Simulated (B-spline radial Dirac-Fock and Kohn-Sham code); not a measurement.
**X-ray lines that fill the M5 vacancy in U**

System: the free uranium atom, configuration 1s2 2s2 2p6 3s2 3p6 3d10 4s2 4p6 4d10 4f14 5s2 5p6 5d10 5f4 6s2 6p6 7s2 (an excited configuration).

Calculated with a B-spline atomic structure program, using independent-particle rates on relativistic LDA orbitals of the hole state (multipoles up to L = 3, Coulomb Auger matrix elements, transition energies from Dirac-Fock).

```
 line  multipole  energy (eV)  width (meV)  share (%)
  Mζ1         E1       2502.6         4.54       2.72
  Mα2         E1       3162.9         7.65       4.58
  Mα1         E1       3173.5          150       89.8
M5-O3         E1       3346.7         1.05      0.627
M5-P3         E1       3532.1        0.164     0.0984
M5-O6         E1       3551.8        0.176      0.106
M5-O7         E1       3552.4         3.39       2.03
```

The listed lines hold 100.0 % of the radiative rate. The radiative width is 0.167 eV in the length form and 0.167 eV in the velocity form; the two differ because the transition energies are not eigenvalue differences of the potential that gave the orbitals.
